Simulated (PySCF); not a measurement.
**Structure from NMR data**

The spectra below were simulated for a compound C₆F₆.

¹³C{¹H} NMR (computed): δ 146.8 (m, 6C).

All values are calculated (PySCF 2.14): B97-2/pcSseg-2 with gauge-including orbitals, J couplings at B3LYP/pcJ-1, coordinates at the PBE0-D3(BJ)/def2-SVP level. Non-relativistic, isolated molecule, rapidly exchanging positions averaged, single conformer.

References, each an isolated molecule treated in the same way: TMS for ¹³C (σref 183.46).

Propose a structure and justify it.

Results:


Rings plus π bonds: 4 (1 ring in the answer). 1 carbon signal for 6 carbons: some carbons are equivalent by symmetry or fast rotation. Carbon types of the structure: 6 × C. δC 146.8: aromatic carbon bearing fluorine; the electronegative substituent deshields the carbon that carries it.

The compound is SMILES Fc1c(F)c(F)c(F)c(F)c1F.

The data come from this structure; uniqueness wasn't tested.

C–F couplings over four or more bonds (about 3 Hz to the para carbon of a fluoroarene) are left out. Common functionals overestimate the size of one-bond C–F couplings by tens of Hz; these are unscaled. Shifts are as computed. Against solution values, carbons near 30 ppm lie about +4 ppm off and those near 130 ppm about +7 ppm (rms about the fit 2.1 ppm; single classes can miss by 10 ppm). Of 1328 compounds with measured shifts, 309 miss one by over three times the rms of a fit or turn the order of signals round; such compounds aren't used in these exercises. Signals without a measured value on file couldn't be tested in this way.

Wall times with 12 atoms in the input: B3LYP/pcJ-1 indirect spin-spin coupling, 55 s; B97-2/pcSseg-2 NMR shielding, 61 s. They ran on 2 threads of Intel Xeon Platinum 8581C. Each time covers all that its run computed. The hosts were shared with other jobs.
